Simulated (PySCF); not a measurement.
**Electron correlation in Po(2+) (polonium, charge +2)**

[Xe] 4f14 5d10 6s2 6p1 6d1, one real determinant (an excited configuration). Calculation: PySCF 2.14, in aug-cc-pVQZ-PP with one added diffuse shell each of s, p, d, f, g type with ECP60MDF (8s8p6d4f3g, 117 functions); scalar relativity through the core potential. Frozen: 5s2 5p6 5d10; 4 electrons correlated.

MP2 pair energies summed by pair of shells (mhartree):

| pair | energy | share (%) |
| --- | --- | --- |
| 6s-6s | -16.96 | 32.7 |
| 6s-6d | -16.47 | 31.7 |
| 6s-6p | -14.30 | 27.6 |
| 6p-6d | -4.14 | 8.0 |

Total MP2 correlation energy: -51.87 mhartree.

Same-spin part -10.34 and opposite-spin part -41.53 mhartree; SCS-MP2 scales them by 1/3 and 6/5 to -53.28 mhartree.

The reference is one real determinant that mixes LS terms of this configuration.
